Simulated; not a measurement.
The same ligand exchange along the group B, Al, Ga, In.

Calculated with an electronic-structure code (gas phase, PBE0-D4/def2-TZVP geometries, no zero-point term in ΔE). CBS: MP2 limit from def2 TZ/QZ plus the TZ coupled-cluster correction, frozen cores. This one scheme is used for every species. DFT in def2-TZVPP. def2 core potentials past Kr. For Br, Ga, In outer-core shells are correlated without core-valence functions, which leaves a few kJ/mol of doubt a bond. Scalar relativity is left out up to krypton.

```tsv
reaction	r2SCAN-D4 (kcal/mol)	HF/CBS(def2) (kcal/mol)
`BN(C)C` + HBr → `BBr` + dimethylamine	18.1	14.5
`C[N](C)[AlH2]` + HBr → `[AlH2][Br]` + dimethylamine	-16.8	-22.1
`C[N](C)[GaH2]` + HBr → `[GaH2][Br]` + dimethylamine	-20.3	-28.1
`C[N](C)[InH2]` + HBr → `[Br][InH2]` + dimethylamine	-31.3	-40.3
```

**Question.** Give the CCSD(T)/CBS values in the same order. (An estimate is asked.)

**Answer.** The program gave: 17.8, -17.1, -18.9, -29.5 kcal/mol.

Largest T1 diagnostic: 0.017, for `C[N](C)[InH2]`.

Wall times of runs on species here: PBE0-D4/def2-TZVP vibrational analysis (10 runs), 3.5 s to 5.2 min each. They ran on 2 to 4 threads of various AMD EPYC, Arm Neoverse and Intel Xeon processors (where recorded). Some shared hosts; development build.
